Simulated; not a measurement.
A set of 12 reactions (ligand exchange), with CCSD(T)/CBS values in kJ/mol:

```csv
reaction,ΔE
`C[O][Sn]([OH])([F])[Cl]` + HCl → `C[O][Sn]([OH])([Cl])[Cl]` + H–F,-40.5
`C[O][Sn]([OH])([F])[Cl]` + HBr → `[OH][Sn]([F])([Cl])[Br]` + CH₃OH,-75.4
`[CH3][Zn][CH]1B[SiH2]1` + `F[Si](F)(F)S` → `[CH3][Zn][S][Si](F)(F)F` + `B1C[SiH2]1`,-65.3
`C[O][Sn]([OH])([F])[Cl]` + H–F → `C[O][Sn]([OH])([F])[F]` + HCl,39.7
`C[O][Zr]1234([Cl])([N](C)C)[C@H]5[C@@H]1[C@@H]2[C@@H]3[C@H]54` + NH₃ → `C[O][Zr]1234([NH2])([N](C)C)[C@H]5[C@@H]1[C@@H]2[C@@H]3[C@H]54` + HCl,125.3
`C[O][Zr]1234([Cl])([N](C)C)[C@H]5[C@@H]1[C@@H]2[C@@H]3[C@H]54` + H–F → `C[O][Zr]1234([F])([N](C)C)[C@H]5[C@@H]1[C@@H]2[C@@H]3[C@H]54` + HCl,9.3
`C[N]=[Mo](=[O])([Cl])[Cl]` + H–F → `C[N]=[Mo](=[O])([F])[Cl]` + HCl,22.6
`C[O][Zr]1234([Cl])([N](C)C)[C@H]5[C@@H]1[C@@H]2[C@@H]3[C@H]54` + `CNC` → `C[O][Zr]1234([N](C)C)([N](C)C)[C@H]5[C@@H]1[C@@H]2[C@@H]3[C@H]54` + HCl,114.9
`[Cl][Sn]([Cl])([Br])[Br]` + H–F → `[F][Sn]([Cl])([Cl])[Br]` + HBr,56.5
`[CH3][Zn][CH]1B[SiH2]1` + H–F → `[CH3][Zn][F]` + `B1C[SiH2]1`,-24.5
`[CH3][Zn][CH]1B[SiH2]1` + `N=CO` → `[CH3][Zn][O]C=N` + `B1C[SiH2]1`,13.2
`C[O][Sn]([OH])([F])[Cl]` + `CNC` → `C[O][Sn]([F])([Cl])[N](C)C` + H₂O,8.0
```

Program: an electronic-structure code. Geometries: PBE0-D4/def2-TZVP. ΔE: electronic, gas phase. CBS: MP2 limit from def2 TZ/QZ plus the TZ coupled-cluster correction, frozen cores. This one scheme is used for every species. Functionals use def2-TZVPP. B3LYP here is the variant with VWN-RPA as its local correlation; programs differ in this. def2 core potentials past Kr. For Br, Mo, Sn, Zr outer-core shells are correlated without core-valence functions, which leaves a few kJ/mol of doubt a bond. Scalar relativity is left out up to krypton. One conformer a species, not always the lowest. Close contacts that the SMILES don't draw, and that count in the energies: H···Zr 2.67 Å in `C[O][Zr]1234([N](C)C)([N](C)C)[C@H]5[C@@H]1[C@@H]2[C@@H]3[C@H]54`.

Problem. Give the mean, mean absolute and largest difference (level minus CCSD(T)/CBS, kJ/mol) for: r2SCAN-D4, PBE0-D4, B3LYP-D4, ωB97M-V, B2PLYP, PBE0, B3LYP, SCS-MP2/def2-TZVPP, CCSD/def2-TZVPP, HF/def2-QZVPP, MP2/def2-QZVPP, HF/CBS(def2), MP2/CBS(def2), CCSD/CBS(def2). (Estimate.)

Solution. The program gave:
```csv
level,mean,mean absolute,largest
r2SCAN-D4,-2.1,6.9,-16.3
PBE0-D4,0.4,4.3,-8.2
B3LYP-D4,-5.0,8.0,-18.2
ωB97M-V,-2.5,6.0,-16.0
B2PLYP,-2.8,8.7,-16.6
PBE0,-0.1,6.7,17.4
B3LYP,-6.2,15.1,-29.1
SCS-MP2/def2-TZVPP,0.9,3.0,-4.7
CCSD/def2-TZVPP,-1.4,4.1,-8.1
HF/def2-QZVPP,-3.9,19.0,45.2
MP2/def2-QZVPP,4.1,6.0,18.5
HF/CBS(def2),-4.1,19.2,45.2
MP2/CBS(def2),4.6,7.1,20.6
CCSD/CBS(def2),-1.1,2.7,6.1
```

The largest T1 diagnostic in the set is 0.022, for `C[N]=[Mo](=[O])([F])[Cl]` (customary mark 0.02).

CCSD(T)/CBS is a level of theory with its own doubt, and the functionals carry their triple-zeta basis error, so these figures describe this set and don't rank the functionals.

Wall-clock times of runs on species here (2 to 34 atoms): PBE0-D4/def2-TZVPP single point (27 runs), 0.15 to 12 s each on 2 to 11 threads, plus one NVIDIA H100 GPU for 8 of the runs; B3LYP-D4/def2-TZVPP single point (27 runs), 0.25 to 10 s each on 2 to 11 threads, plus one NVIDIA H100 GPU for 8 of the runs; CCSD(T)/def2-QZVPP single point (7 runs), 0.75 s to 9.2 min each on 2 threads; wB97M-V/def2-TZVPP single point (27 runs), 0.55 to 18 s each on 2 to 11 threads, plus one NVIDIA H100 GPU for 8 of the runs; CCSD(T)/def2-TZVPP single point (23 runs), 0.25 s to 13 min each on 2 to 11 threads, plus one NVIDIA H100 GPU for 8 of the runs; PBE0-D4/def2-TZVP vibrational analysis (21 runs), 0.8 s to 4 min each on 2 to 8 threads, plus one NVIDIA H100 GPU for 3 of the runs. They ran on various AMD EPYC, Arm Neoverse and Intel Xeon processors (where recorded). Some hosts and some GPUs were shared, so the times are rough. The program was a development build.
